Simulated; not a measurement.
Md3.75+, configuration [Xe] 4f14 5d10 5f(up 6.5, down 6.5) 6p6 6s(up 0.25, down 0) (fractional occupations, a model configuration).

Method: scalar-relativistic Kohn-Sham, r2SCAN, spin-polarised, spherical densities, finite nucleus; meta-GGA in the generalised Kohn-Sham scheme; Fermi nuclear charge, rms radius 5.89 fm (estimated from 0.836 A^(1/3) + 0.57 fm); computed with a radial shooting solver on a logarithmic mesh with Libxc functionals.

Energy parts (eV):
total: -968893.30
kinetic: 1190511.87
electron-nucleus: -2496112.72
Hartree: 351933.89
exchange-correlation: -15226.33

Orbitals (lengths in bohr, moments of r in powers of bohr; <r^-3> diverges for s and p1/2; r(max) is where P^2 peaks; r(90%) holds 90 % of the orbital's charge):
orbital  occ.  eigenvalue (eV)  <r^-3>  r(90%)    r(max)
1s up       1        -146407.7       -  0.0221  0.006774
1s down     1        -146407.7       -  0.0221  0.006774
2s up       1        -28481.42       -  0.0777   0.04153
2s down     1        -28481.40       -  0.0777   0.04153
2p up       3        -22789.88   71500  0.0779   0.03659
2p down     3        -22789.87   71500  0.0779   0.03659
3s up       1        -7445.096       -   0.188    0.1184
3s down     1        -7445.082       -   0.188    0.1184
3p up       3        -5893.869   18040   0.202    0.1236
3p down     3        -5893.855   18040   0.202    0.1236
3d up       5        -4734.982    1816   0.190    0.1017
3d down     5        -4734.967    1816   0.190    0.1017
4s up       1        -2033.702       -   0.392    0.2626
4s down     1        -2033.667       -   0.392    0.2626
4p up       3        -1527.780    4985   0.432    0.2852
4p down     3        -1527.742    4985   0.432    0.2852
4d up       5        -1083.857   466.3   0.457    0.2877
4d down     5        -1083.815   466.3   0.457    0.2877
4f up       7        -638.4736   107.5   0.459    0.2462
4f down     7        -638.4351   107.6   0.459    0.2462
5s up       1        -501.2929       -   0.786    0.5346
5s down     1        -501.2290       -   0.786    0.5347
5p up       3        -339.7859    1277   0.898    0.5990
5p down     3        -339.7258    1277   0.898    0.5990
5d up       5        -186.8643   101.3    1.06    0.6661
5d down     5        -186.7607   101.4    1.06    0.6660
5f up     6.5         -47.1041   13.08    1.60    0.7992
5f down   6.5         -46.9224   13.10    1.60    0.7986
6s up    0.25        -104.2549       -    1.72     1.117
6s down     0        -103.8362       -    1.72     1.116
6p up       3         -65.3695   209.2    2.14     1.347
6p down     3         -65.0702   207.7    2.15     1.349

The highest occupied level is 5f down at -46.922 eV. The configuration is held as typed, so some empty levels lie below it. Spin moment in Bohr magnetons: 0.25. The electron density at the nucleus is 1.495e+07 e/bohr^3 (large components only). The density falls to 0.001 e/bohr^3 at r = 3.18 bohr. The spin density at the nucleus is 963.3 e/bohr^3 (1s 3.8, 2s 1.5, 3s 1.1, 4s 0.5, 5s 3.0, 6s 953.4). Summed over all electrons, <r^2> = 44.82 bohr^2, which gives a Langevin (diamagnetic) susceptibility term of -35.5 x 10^-6 cm^3/mol.

Cost: the run behind this took 0.4 s (wall time) on one thread (processor not recorded).
